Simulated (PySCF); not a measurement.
Gas-phase reaction: GaH3.NH3 + C4H8 (1-butene) → Ga(CH3)2NH2 + C2H6

Energies from PySCF, thermal terms from the rigid-rotor harmonic-oscillator model, ideal gas at 1 bar. † marks an energy on the PBE0/def2-TZVP geometry and frequencies; other levels use their own. CCSD(T) freezes the core. All species are closed-shell singlets. Ga: all electrons, no relativistic terms. Adducts (GaH3.NH3) have no counterpoise correction, and HF, PBE, BLYP, B3LYP and PBE0 lack dispersion. GaH3.NH3, Ga(CH3)2NH2: computed as isolated molecules; such fragments, hydroxides, amides, oligomers or adducts are transient or little studied in the gas. CCSD(T) isn't extrapolated to the basis-set limit.

HF/def2-TZVP† gives ΔH°(298 K) = -130 kJ.

**Question.** What do PBE/def2-SVP, PBE0/def2-SVP†, CCSD(T)/def2-SVP† give?

**Answer.** PBE/def2-SVP: -129 kJ; PBE0/def2-SVP†: -135 kJ; CCSD(T)/def2-SVP†: -118 kJ. For scale, ΔH°(298 K) is -130 kJ at this level, -144 kJ at ωB97M-V/def2-TZVP†, and runs from -165 to -118 kJ over the 18 levels computed.
